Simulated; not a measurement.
Task: These are the eigenvalues of the occupied orbitals of an atom or ion with whole-number occupations (hartree). Calculated with a radial shooting solver on a logarithmic mesh with Libxc functionals: Dirac Kohn-Sham, BLYP, spin-unpolarised, spherical densities, finite nucleus; Fermi nuclear charge, rms radius of each element as measured or else 0.836 A^(1/3) + 0.57 fm.

| orbital | eigenvalue |
|---|---|
| 1s1/2 | -4251.638 |
| 2s1/2 | -795.2680 |
| 2p1/2 | -767.7690 |
| 2p3/2 | -627.1087 |
| 3s1/2 | -201.8012 |
| 3p1/2 | -189.1044 |
| 3p3/2 | -156.6990 |
| 3d3/2 | -136.2651 |
| 3d5/2 | -129.6877 |
| 4s1/2 | -52.44791 |
| 4p1/2 | -46.69112 |
| 4p3/2 | -38.24173 |
| 4d3/2 | -28.98544 |
| 4d5/2 | -27.43092 |
| 4f5/2 | -15.26823 |
| 4f7/2 | -14.86326 |
| 5s1/2 | -12.73181 |
| 5p1/2 | -10.48994 |
| 5p3/2 | -8.48568 |
| 5d3/2 | -5.18237 |
| 5d5/2 | -4.88357 |
| 6s1/2 | -3.06655 |
| 6p1/2 | -2.39388 |
| 6p3/2 | -2.03120 |
| 5f5/2 | -1.46017 |

Which element is it, and in what charge state? The configuration may be excited. Open shells, if any, fill j = l - 1/2 first.

Result: Z = 92, uranium, charge +4: U4+ in [Rn] 5f2. The list shows which subshells hold electrons but not how many an open one holds; the 1s level, -4251.6 hartree, gives Z - s = 92.2 by -(Z - s)^2/2, which with screening and relativity narrows Z to a few neighbours, and the depths of the outer levels then fix element, charge and occupations together.

Run time: the calculation behind this took 0.21 s on one thread (processor not recorded).
